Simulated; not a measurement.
The same path of BH5O2Si (9 atoms, charge 0, multiplicity 1) was run 3 times with different band settings. Lost on the way: Si4–H9. Made: O3–H9.

Method: UKS CAM-B3LYP-D4/6-31G.

Relaxed end points:

```xyz
9
Properties=species:S:1:pos:R:3
O -1.446 -0.489 0.840
B -1.221 0.581 -0.006
O 0.025 0.719 -0.529
Si 1.474 -0.220 -0.345
H -2.324 -0.613 1.227
H -2.078 1.362 -0.275
H 2.503 0.459 -1.184
H 1.905 -0.231 1.088
H 1.252 -1.616 -0.833
```

```xyz
9
Properties=species:S:1:pos:R:3
O -2.015 -0.644 0.301
B -0.860 0.064 0.199
O 0.262 -0.669 -0.196
Si 2.228 -0.049 -0.494
H -2.842 -0.220 0.568
H -0.720 1.218 0.412
H 1.705 1.170 -1.296
H 2.181 0.703 0.860
H 0.150 -1.620 -0.371
```

Common settings: movable images 5; climbing image yes; optimiser quadratic models (default); start path through a guess of the saddle point; force threshold 0.03 eV/Å; end points relaxed.

| run | spring | iteration limit |
| --- | --- | --- |
| 1 | 5.0 eV/Å² | 60 |
| 2 | 5.0 eV/Å² | 3 |
| 3 | 2.0 to 10.0 eV/Å², energy-weighted | 60 |

What does each run give, and how far can it be trusted?

Run 1: converged after 33 iterations, highest image 3.082 eV above the first end. Neighbouring images differ by up to 2.9 eV, so the band resolves the path poorly. A vibrational analysis at the climbing image gives one clearly imaginary mode, 1568i cm⁻¹: a first-order saddle point.
Run 2: not converged after 3 iterations, highest image 3.453 eV above the first end. The band didn't meet its force threshold, so its energies are provisional: the largest band force was still 3.02 eV/Å, and over the last iterations the top moved between 3.45 and 10.24 eV.
Run 3: converged after 47 iterations, highest image 3.082 eV above the first end. Neighbouring images differ by up to 1.8 eV, so the band resolves the path poorly. Another band between the same ends (5 images) ends at a top of the same energy, where a vibrational analysis finds 1 clearly imaginary mode.
The orbitals stay closed-shell, which can raise the energy where a bond breaks towards radicals; this wasn't checked here. Limits of this set-up: no polarisation functions.

Time and hardware: 6 timed runs behind this (1 unconverged or failed) lasted 49 s to 11 min of wall time each (median 83 s), on one thread of Arm Neoverse V2. Among them: CAM-B3LYP-D4/6-31G relaxation (2 runs, 9 atoms), 61 to 68 s each; CAM-B3LYP-D4/6-31G vibrational analysis, 99 s; CAM-B3LYP-D4/6-31G path search (2 runs, 9 atoms), 8.2 to 11 min each. Launch command: `dft run input.yaml --threads 1 --pin off --max-ram 2048MiB --backend cpu --events-out ev --progress --plain --runs-dir out`. This isn't a like-for-like benchmark. The hosts were shared, so the times are rough. The program was a development build.
